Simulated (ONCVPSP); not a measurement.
## Cutoff test, Zn (Z = 30), ONCV

ONCVPSP 4.0.1 input, shortened (lines: element, Z, core and valence counts, functional; n l f; lmax; l rc ep ncon nbas qcut; lloc lpopt rc5 dvloc0; l nproj debl; icmod fcfact rcfact), PBE, scalar-relativistic:

```
  Zn 30.00    3    4        4      upf
    1    0    2.00
    2    0    2.00
    2    1    6.00
    3    0    2.00
    3    1    6.00
    3    2   10.00
    4    0    1.00
    2
    0    1.20    0.00    5    9   10.10
    1    0.70    0.00    4    7   12.70
    2    1.45    0.00    3    8   12.70
    4    5    0.50    0.00
    0    2    2.20
    1    2    0.50
    2    2    2.10
    3    2.25    1.60
```

In the p channel the program set the typed energies aside and used -3.421, 0.250 Ha.

Question: For each optimised wave give the share of its norm inside rc, the residual kinetic energy above qcut (Ha) and the cutoffs (Ha) for errors of 10, 1, 0.1 and 0.01 mHa per electron.

Answer:

```json
{"wave": "3s", "norm inside rc": "0.961", "residual KE": "4.3e-05", "10 mHa": "28.7", "1 mHa": "39.6", "0.1 mHa": "47.6", "0.01 mHa": "137.1"}
{"wave": "4s", "norm inside rc": "0.054", "residual KE": "2.1e-05", "10 mHa": "11.4", "1 mHa": "34.5", "0.1 mHa": "45.0", "0.01 mHa": "66.4"}
{"wave": "3p", "norm inside rc": "0.538", "residual KE": "1.3e-03", "10 mHa": "37.7", "1 mHa": "86.2", "0.1 mHa": "268.6", "0.01 mHa": "317.3"}
{"wave": "p projector 2", "norm inside rc": "0.014", "residual KE": "5.4e-05", "10 mHa": "24.1", "1 mHa": "35.1", "0.1 mHa": "71.2", "0.01 mHa": "159.9"}
{"wave": "3d", "norm inside rc": "0.872", "residual KE": "5.9e-08", "10 mHa": "47.9", "1 mHa": "56.5", "0.1 mHa": "63.9", "0.01 mHa": "69.6"}
{"wave": "d projector 2", "norm inside rc": "0.069", "residual KE": "5.8e-08", "10 mHa": "43.1", "1 mHa": "53.9", "0.1 mHa": "62.6", "0.01 mHa": "69.1"}
```

The occupied waves need 86 Ha and 269 Ha for 1 and 0.1 mHa.

Timing: the ONCVPSP run behind this took 3.8 s of wall time on one thread (processor not recorded).
